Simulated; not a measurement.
Charge is removed step by step from the 5d down level of At+, starting from [Xe] 4f14 5d(up 5, down 5) 6s2 6p4. Method: scalar-relativistic Kohn-Sham, PBE, spin-polarised, spherical densities, finite nucleus; open shells are filled with parallel spins first (spin-orbit coupling, left out, can overturn this in heavy ions); Fermi nuclear charge, rms radius 5.5391 fm; computed with a radial shooting solver on a logarithmic mesh with Libxc functionals.

| removed (e) | E - E(0) (eV) | eigenvalue (eV) | E minus straight line (eV) |
|---|---|---|---|
| 0 | 0.000 | -48.395 | 0.000 |
| 0.125 | 6.157 | -50.161 | -0.794 |
| 0.25 | 12.535 | -51.947 | -1.366 |
| 0.375 | 19.138 | -53.755 | -1.714 |
| 0.5 | 25.968 | -55.581 | -1.834 |
| 0.625 | 33.027 | -57.427 | -1.726 |
| 0.75 | 40.319 | -59.291 | -1.385 |
| 0.875 | 47.844 | -61.173 | -0.811 |
| 1 | 55.605 | -63.072 | 0.000 |

Removing the whole electron costs 55.605 eV by Delta-SCF, against 48.395 eV from minus the eigenvalue at the starting occupation. Slater's transition state (half an electron removed) gives 55.581 eV. Integrating minus the eigenvalue over the occupation (Janak's theorem) gives 55.632 eV. In this scalar-relativistic scheme the density is built from large components alone, so the theorem holds only approximately. The mean slope of the eigenvalue, de/dn, is 14.7 eV per electron.

Run times: 9 timed runs behind this took 0.28 to 0.29 s of wall time each (median 0.28 s), on one thread (processor not recorded).
